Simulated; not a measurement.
Two isomers of CH8OSi2: A = `[SiH3]CO[SiH3]`, B = `OC([SiH3])[SiH3]`.

Gas-phase electronic energies from the program, PBE0-D4/def2-TZVP geometries. CBS: MP2 limit from def2 TZ/QZ plus the TZ coupled-cluster correction, frozen cores. DFT in def2-TZVPP. B3LYP here is the variant with VWN-RPA as its local correlation; programs differ in this. One conformer a species, not always the lowest.

Which is lower in electronic energy at CCSD(T)/CBS, and by how much? (Estimate.)

Computed: A, by 97.7 kJ/mol.

Give E(B) − E(A) in kJ/mol with HF/def2-TZVPP, ωB97M-V, B3LYP, LDA (SPW92), BLYP-D4, PBE0-D4, CCSD/def2-TZVPP. (Estimate.)

Computed: HF/def2-TZVPP 122.3, ωB97M-V 96.3, B3LYP 104.0, LDA (SPW92) 82.7, BLYP-D4 96.3, PBE0-D4 89.1, CCSD/def2-TZVPP 102.1. None reverses the order clearly.

Does the order hold for the free energy at 298.15 K (harmonic terms from PBE0-D4)? (An estimate is asked.)

The calculation gave: Yes: G(B) − G(A) = +98.1 kJ/mol, for one conformer each. Modes under 60 cm⁻¹, often nearly free rotors, make the harmonic entropy too high.

Largest T1 diagnostic: 0.012.

The D4 term adds −3.8 kJ/mol with B3LYP and −1.9 kJ/mol with PBE0; it sums over pairs of atoms, weighted by their polarisabilities, and B3LYP, whose exchange is more repulsive, gets the larger term. Leaving LDA and LC-ωPBE aside and taking each functional with its dispersion term where it has one, the values, not all of them listed here, spread over 23.9 kJ/mol, from revPBE-D4 to BHLYP-D4. LDA lies −3.2 kJ/mol from PBE without D4.

Wall-clock times of runs on species here (12 atoms): revPBE-D4/def2-TZVPP single point (2 runs), 1.6 to 1.7 s each; LC-wPBE/def2-TZVPP single point (2 runs), 2 to 2.3 s each; wB97M-V/def2-TZVPP single point (2 runs), 7 to 10 s each; PBE0-D4/def2-TZVP vibrational analysis (2 runs), 99 s to 1.8 min each. They ran on 4 threads of Arm Neoverse V2 or Intel Xeon Platinum 8488C. The hosts were shared, and the program was a development build.
